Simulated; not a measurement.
Exchange energies: the exact (Fock) value of the Kohn-Sham orbitals and density-functional approximations, as 100 (|E| - |E exact|)/|E exact|, negative where the magnitude is too small. Species: Rg [Rn] 5f14 6d10 7s1; Ar [Ar]; Cn [Rn] 5f14 6d10 7s2. Method: non-relativistic Kohn-Sham, PBE, spin-polarised, spherical densities, point nucleus; computed with a radial shooting solver on a logarithmic mesh with Libxc functionals. Every spin shell is full or empty, so the densities are truly spherical. Functionals are evaluated on that one density, not self-consistently.

functional             Rg        Ar        Cn
exact (hartree)  -586.915  -30.1460  -595.266
LDA                 -3.29     -7.61     -3.28
B88                 +0.02     -0.02     +0.02
PBE                 -0.35     -0.55     -0.35
revPBE              -0.29     -0.18     -0.29
PW86                -0.52     +0.43     -0.52
OPTX                +2.24     +0.08     +2.25
AM05                -3.15     -6.72     -3.14
B86b                -0.05     +0.06     -0.06
G96                 +0.45     +0.08     +0.45
EV93                -0.61     +0.97     -0.62
TPSS                -0.52     +0.17     -0.52
r2SCAN              -0.27     +0.03     -0.27
MS2                 -0.71     +0.04     -0.71

Time and hardware: 3 timed runs behind this took 0.19 to 0.53 s of wall time each, on one thread (processor not recorded).
